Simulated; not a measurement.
Species: AlH₅S, charge 0, singlet. AlH5S (SMILES S.[AlH3]).
B3LYP-D3(BJ)/def2-TZVP minimum from the program:
```
Al
H 1 1.5882
H 1 1.5882 2 119.18
H 1 1.5892 2 118.58 3 158.15
S 1 2.5760 2 95.24 4 102.86
H 5 1.3447 1 98.16 2 -167.13
H 5 1.3447 6 93.02 1 -98.69
```
Charge 0, spin multiplicity 1.

Total energies in cc-pV(D+d)Z, 14 correlated electrons, 10 frozen orbitals. UHF or UKS for unpaired electrons; spin-orbit terms are left out. Correlated methods leave the cores frozen. No relativity.

```json
[
 {"method": "HF", "program": "unnamed code", "energy (Eh)": "-642.34871", "minus CCSDT(Q) (mEh)": "284.21"},
 {"method": "MP2", "program": "unnamed code", "energy (Eh)": "-642.57923", "minus CCSDT(Q) (mEh)": "53.68"},
 {"method": "CCSD", "program": "unnamed code", "energy (Eh)": "-642.62580", "minus CCSDT(Q) (mEh)": "7.12"},
 {"method": "CCSD(T)", "program": "unnamed code", "energy (Eh)": "-642.63166", "minus CCSDT(Q) (mEh)": "1.26"},
 {"method": "CCSDT(Q)", "program": "unnamed code", "energy (Eh)": "-642.63292", "minus CCSDT(Q) (mEh)": "0.00"}
]
```

Rough core times of the program's runs on a shared machine: CCSD(T) under 20 s, CCSDT(Q) 70 s.
